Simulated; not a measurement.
Values are calculated unless marked as measured or tabulated.
All-electron atom: Es III in [Rn] 5f10.5 6d0.5 (fractional occupations, a model configuration). Level of theory: Dirac Kohn-Sham, PBE, spin-unpolarised, spherical densities, point nucleus; open shells fill j = l - 1/2 first (a radial shooting solver on a logarithmic mesh with Libxc functionals).

Radial electron density D(r) = 4 pi r^2 rho(r):

r (bohr)  D(r) (e/bohr)
0.001103          39.68
0.001506          56.31
0.002058          77.57
0.002811          102.7
0.00381           128.1
0.005205          150.0
0.007111          160.7
0.009715          156.3
0.01327           143.3
0.01799           140.6
0.02457           162.8
0.03357           191.9
0.04586           186.1
0.06266           159.8
0.0856            176.8
0.116             189.3
0.1585            137.4
0.2165            132.7
0.2958            134.1
0.4041            71.05
0.5521            50.20
0.7482            41.86
1.022             24.33
1.396             13.59
1.908             5.690
2.606             1.407
3.561            0.2184
4.826           0.02659
6.592          0.001754

D(r) has 4 maxima, at r = 0.00758, 0.0379, 0.106, 0.258 bohr, and minima at 0.0162, 0.0663, 0.186 bohr, inside which lie 2.12, 10.78, 30.22 electrons.

Run time: the calculation behind this needed 0.18 s on one thread (processor not recorded).
